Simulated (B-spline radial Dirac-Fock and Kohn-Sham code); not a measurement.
Cf³⁺ in Watson spheres of different radius

These are calculated numbers from a radial atomic solver; the model is relaxed Dirac-Fock hole states (ΔSCF) with Breit and QED corrections and a finite nucleus. The ion, [Rn] 5f9, sits in a hollow sphere of charge Q = -3, a simple model of the Madelung potential. Inside the sphere an electron's potential energy is raised by the constant 14.40·|Q|/R eV, so binding energies fall by about that much as long as the orbitals stay inside.

```tsv
radius (Å)	14.40 |Q|/R (eV)	1s (eV)	2s (eV)	2p1/2 (eV)	2p3/2 (eV)	3s (eV)	3p1/2 (eV)	3p3/2 (eV)	3d3/2 (eV)	3d5/2 (eV)	4s (eV)	4p1/2 (eV)	4p3/2 (eV)	4d3/2 (eV)	4d5/2 (eV)	4f5/2 (eV)	4f7/2 (eV)	5s (eV)	5p1/2 (eV)	5p3/2 (eV)	5d3/2 (eV)	5d5/2 (eV)	5f (eV)	6s (eV)	6p1/2 (eV)	6p3/2 (eV)
1.8	24.00	134947.8	26032.4	25120.6	19918.5	6781.5	6367.4	5139.2	4499.1	4262.3	1834.0	1643.0	1309.9	1009.0	949.2	551.2	535.3	434.5	355.1	271.9	153.2	140.7	13.48	69.95	43.82	29.24
2.2	19.64	134952.1	26036.7	25124.9	19922.8	6785.8	6371.7	5143.5	4503.4	4266.6	1838.3	1647.3	1314.2	1013.3	953.5	555.5	539.6	438.8	359.4	276.2	157.6	145.0	17.79	74.27	48.14	33.55
```

From the smallest to the largest radius 1s moves by +4.3 eV, while the constant potential alone would give +4.4 eV; the difference comes from charge outside the sphere and its screening.
